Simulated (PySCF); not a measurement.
Finite-field polarisability of Cd⁺ (cadmium, charge +1)

[Kr] 4d10 5s1, 2S determinant. Calculation: PySCF 2.14, in x2c-TZVPPall with one added diffuse shell each of s, p, d, f type (9s7p7d3f1g, 95 functions); scalar relativity by spin-free X2C-1e. Frozen: [Kr]. Energy changes in a uniform field (μhartree):

```json
{"axis": "x", "F (au)": "0.0025", "HF": "-98.577", "MP2": "-67.503", "CCSD": "-79.383", "CCSD(T)": "-77.697"}
{"axis": "x", "F (au)": "0.005", "HF": "-394.269", "MP2": "-270.235", "CCSD": "-317.575", "CCSD(T)": "-310.843"}
```

Q: Derive α along x at CCSD(T) from the two fields.

A: With ΔE = −αF²/2 − γF⁴/24, α = −(16 ΔE(F) − ΔE(2F))/(6F²) = 24.86 bohr³.

Q: And the mean polarisability at each level?

A: HF 31.55, MP2 21.60, CCSD 25.40, CCSD(T) 24.86 bohr³.
